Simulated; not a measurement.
Exchange energies: the exact (Fock) value of the Kohn-Sham orbitals and density-functional approximations, in hartree. Species: Kr3+ [Ar] 3d10 4s2 4p3; Cu [Ar] 3d10 4s1; C3+ [He] 2s1; Te+ [Kr] 4d10 5s2 5p3; Rg [Rn] 5f14 6d10 7s1. Calculated with a radial shooting solver on a logarithmic mesh with Libxc functionals: non-relativistic Kohn-Sham, PBE, spin-polarised, spherical densities, point nucleus. Every spin shell is full or empty, so the densities are truly spherical. Functionals are evaluated on that one density, not self-consistently.

exact: Kr3+ -92.7511; Cu -65.5486; C3+ -3.94226; Te+ -168.586; Rg -586.915
LDA: Kr3+ -87.610; Cu -61.865; C3+ -3.4174; Te+ -160.50; Rg -567.58
B88: Kr3+ -92.833; Cu -65.911; C3+ -3.9303; Te+ -168.60; Rg -587.04
PBE: Kr3+ -92.388; Cu -65.590; C3+ -3.8918; Te+ -167.85; Rg -584.85
PW91: Kr3+ -92.788; Cu -65.878; C3+ -3.9042; Te+ -168.55; Rg -586.95
PW86: Kr3+ -92.804; Cu -65.993; C3+ -3.9601; Te+ -168.21; Rg -583.87
B86b: Kr3+ -92.831; Cu -65.929; C3+ -3.9274; Te+ -168.55; Rg -586.60
EV93: Kr3+ -92.793; Cu -66.016; C3+ -4.1157; Te+ -168.02; Rg -583.31
revTPSS: Kr3+ -92.021; Cu -65.363; C3+ -3.9519; Te+ -167.01; Rg -581.65
SCAN: Kr3+ -92.993; Cu -65.936; C3+ -3.9383; Te+ -168.85; Rg -586.58
TASK: Kr3+ -90.516; Cu -63.977; C3+ -3.8827; Te+ -164.85; Rg -577.42
MVS: Kr3+ -92.800; Cu -65.758; C3+ -3.9332; Te+ -168.69; Rg -586.95

Timing: 5 timed runs behind this took 0.07 to 0.36 s of wall time each (median 0.21 s), on one thread (processor not recorded).
